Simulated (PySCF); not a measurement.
Species: C₄H₃ClF₂O.
Structure used (GFN2-xTB), in Å, numbered top down from 1:
```xyz
11
C4H3ClF2O angstrom
C     -1.793    0.038    0.227
C     -0.436    0.224   -0.336
F     -0.404    0.863   -1.502
C      0.721   -0.187    0.218
F      0.653   -0.830    1.398
C      2.052    0.010   -0.361
O      2.309    0.552   -1.387
Cl     3.321   -0.665    0.657
H     -2.262    1.011    0.370
H     -1.748   -0.493    1.172
H     -2.406   -0.519   -0.482
```

Computed at PBE0/pcSseg-1 (PySCF, non-relativistic), with Q(17O) = −0.0256 b, Q(35Cl) = −0.0817 b: O7, 17O (I = 5/2): χzz = 9.446 MHz, η = 0.351; Cl8, 35Cl (I = 3/2): χzz = -65.14 MHz, η = 0.316.

(1) Find the zero-field quadrupole resonance frequencies of 17O at O7.

(2) Where would the pure quadrupole (NQR) lines of 35Cl at Cl8 fall for the rigid, isolated species?

Answers

(1) From the eigenvalues of H = χ/[4I(2I − 1)] × [3Iz² − I(I + 1) + η(Ix² − Iy²)], steps between neighbouring levels, labelled as for η = 0: ±1/2↔±3/2 1.595 MHz, ±3/2↔±5/2 2.769 MHz (carbonyl oxygen).

(2) From ν = (|χ|/2)√(1 + η²/3): ν = 33.11 MHz (chlorine bonded to C). For 37Cl the ratio of quadrupole moments, 0.7881, gives 26.09 MHz.

In a crystal, neighbours and librations shift these lines. GFN2-xTB bond lengths can be off by several hundredths of an ångström, more for odd bonds, and the gradients follow them. The small basis limits the accuracy of the gradients.

These values come from a run that also computed NMR shieldings. Rough CPU time on one thread of a shared machine: about 50 s.

One conformer stands for the species.

Timing: the PBE0/pcSseg-1 NMR shielding run behind this (11 atoms in its input) took 50 s of wall time on one thread (processor not recorded).
